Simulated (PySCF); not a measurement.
## Spinor energies of Pu⁹⁰⁺ (plutonium, charge +90)

Start: [He] 2s2. Calculated with PySCF 2.14 in an even-tempered Gaussian basis (16 s from 94 bohr⁻², ratio 2.4; 13 p from 120 bohr⁻², ratio 2.4; 5 d from 380 bohr⁻², ratio 2.6; 4 f from 570 bohr⁻², ratio 2.6): generalised Hartree-Fock with the X2C-1e Hamiltonian and a Gaussian nucleus; one run each with spin-orbit coupling (SO) switched off, then screened by Boettger's factors.

| spinor shell | electrons | ε, spin-free (eV) | ε, screened SO (eV) | weight of nominal j (screened SO) | rms radius, screened SO (bohr) |
| --- | --- | --- | --- | --- | --- |
| 1s1/2 | 2 | -135434.0 | -135434.0 | 1.000 | 0.0147 |
| 2s1/2 | 2 | -34213.7 | -34213.7 | 1.000 | 0.0577 |

```csv
quantity,spin-free,screened SO
E (hartree),-12663.10132,-12663.10132
M_J,0,0
⟨J²⟩,0.000,0.000
⟨L²⟩,0.000,0.000
⟨S²⟩,0.000,0.000
```

Breit and QED terms are absent; they matter most for the inner s and p1/2 levels.

Densities and radii are taken from the X2C orbitals without a picture-change correction, which distorts them close to the nucleus.

Without spin-orbit coupling the j labels of p, d and f shells carry no meaning; the spin-free column gives the mean over the occupied spinors of each nl shell.
